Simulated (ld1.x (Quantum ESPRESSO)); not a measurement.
## Cu PAW: all-electron and pseudo phase curves

ld1.x (Quantum ESPRESSO) 7.5 input, shortened:

```
&input
   title='Cu', zed=29., rel=1, dft='PBE', iswitch=3,
   config='[Ar] 3d10 4s1 4p0'
 /
 &inputp
   pseudotype=3, lpaw=.true., tm=.true., lloc=-1, rcloc=0.90,
   nlcc=.true., new_core_ps=.true.,
   which_augfun='PSQ', rmatch_augfun=0.80
 /
6
3S  1  0   2.00   0.00  0.95  1.10  0.0
4S  2  0   1.00   0.00  0.95  1.10  0.0
3P  2  1   6.00   0.00  1.05  1.20  0.0
4P  3  1   0.00   0.00  1.05  1.20  0.0
3D  3  2  10.00   0.00  1.35  1.55  0.0
3D  3  2   0.00   2.15  1.35  1.55  0.0
 &test
   configts(1)='3s2 3p6 3d10 4s1 4p0'
 /
```

The phase is arctan(r·u′/u) with u = r·R(r), unwrapped; energies in Ry, scanned from -10 to 5 Ry. A pole is an energy at which the radial function vanishes at the test radius. The pseudo phase is shifted by a multiple of π to meet the all-electron one at the reference energy, and phase errors are pseudo minus all-electron; the curves can meet again beyond the range given. Levels narrower than the energy grid can be missing from the lists of poles.

| channel | radius (bohr) | reference energy (Ry) | poles, all-electron | poles, pseudo | unbroken range about the reference energy with phases within 0.05 rad | phase error 1 Ry above the reference energy (rad) |
| --- | --- | --- | --- | --- | --- | --- |
| s | 1.69 | -0.34 | -8.31 | -8.31 | the whole range | -0.000 |
| p | 1.69 | -0.05 | -5.09 | -5.09 | the whole range | -0.001 |
| d | 1.69 | -0.37 | 0.25 | 0.24 | below 3.4 | -0.004 |

The ghost test of this file was not conclusive. Its overlap operator is not positive definite in a basis up to 400 Ry (lowest eigenvalue p -0.84, d -0.16), so the file is unfit for use: the generalised eigenproblem breaks down once the basis is large enough, and its test numbers describe a broken file.

Phases in the d channel:

```csv
E (Ry),all-electron,pseudo
-10.00,1.389,1.379
-9.52,1.385,1.374
-9.04,1.380,1.369
-8.56,1.375,1.364
-8.08,1.369,1.358
-7.60,1.363,1.352
-7.12,1.357,1.345
-6.64,1.349,1.337
-6.16,1.341,1.329
-5.68,1.332,1.319
-5.20,1.321,1.309
-4.72,1.309,1.296
-4.24,1.295,1.282
-3.76,1.277,1.264
-3.28,1.255,1.242
-2.80,1.226,1.212
-2.32,1.185,1.171
-1.84,1.119,1.104
-1.36,0.988,0.973
-0.88,0.587,0.571
-0.40,-0.862,-0.862
0.08,-1.488,-1.491
0.56,-1.666,-1.670
1.04,-1.760,-1.763
1.52,-1.830,-1.831
2.00,-1.896,-1.896
2.48,-1.968,-1.969
2.96,-2.057,-2.067
3.44,-2.179,-2.227
3.92,-2.361,-2.558
4.40,-2.648,-3.336
4.88,-3.077,-4.156
```

The run behind this took 2.2 s of wall time on one thread (processor not recorded).
